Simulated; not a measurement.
Bh, configuration [Rn] 5f14 6d5 7s2.

All-electron calculation, scalar-relativistic Kohn-Sham, r2SCAN, spin-unpolarised, spherical densities, finite nucleus; meta-GGA in the generalised Kohn-Sham scheme; Fermi nuclear charge, rms radius 5.97 fm (estimated from 0.836 A^(1/3) + 0.57 fm); hard spherical wall at 8 bohr. Program: a radial shooting solver on a logarithmic mesh with Libxc functionals.

Energy parts (eV):
total: -1128864.43
kinetic: 1439903.29
electron-nucleus: -2960073.75
Hartree: 408311.89
exchange-correlation: -17005.86

Orbitals (lengths in bohr, moments of r in powers of bohr; <r^-3> diverges for s and p1/2):
| orbital | occ. | eigenvalue (eV) | <r^-3> | <r> | <r^2> |
|---|---|---|---|---|---|
| 1s | 2 | -170037.0 | - | 0.01069 | 0.0001649 |
| 2s | 2 | -33894.00 | - | 0.04482 | 0.002411 |
| 2p | 6 | -26265.08 | 93310 | 0.04411 | 0.002397 |
| 3s | 2 | -8979.058 | - | 0.1164 | 0.01558 |
| 3p | 6 | -6923.509 | 24110 | 0.1246 | 0.01807 |
| 3d | 10 | -5546.772 | 2256 | 0.1146 | 0.01534 |
| 4s | 2 | -2500.981 | - | 0.2488 | 0.06988 |
| 4p | 6 | -1833.003 | 6859 | 0.2754 | 0.08609 |
| 4d | 10 | -1306.001 | 601.7 | 0.2845 | 0.09296 |
| 4f | 14 | -798.7813 | 140.3 | 0.2720 | 0.08551 |
| 5s | 2 | -614.1112 | - | 0.4983 | 0.2775 |
| 5p | 6 | -396.8252 | 1853 | 0.5705 | 0.3650 |
| 5d | 10 | -209.3462 | 141.3 | 0.6493 | 0.4779 |
| 5f | 14 | -36.7858 | 21.58 | 0.8295 | 0.8130 |
| 6s | 2 | -99.0412 | - | 1.056 | 1.245 |
| 6p | 6 | -44.7651 | 319.9 | 1.334 | 2.001 |
| 6d | 5 | -4.3511 | 10.65 | 2.187 | 5.680 |
| 6f | 0 | 8.0043 | 0.08051 | 5.035 | 26.80 |
| 7s | 2 | -7.3917 | - | 2.860 | 9.220 |
| 7p | 0 | -0.2794 | 24.60 | 3.958 | 17.25 |
| 7d | 0 | 5.8915 | 2.570 | 4.916 | 26.47 |

The highest occupied level is 6d at -4.351 eV. The electron density at the nucleus is 2.566e+07 e/bohr^3 (large components only). The pressure on the wall is 0.125 GPa.

The run behind this needed 0.28 s on one thread (processor not recorded).
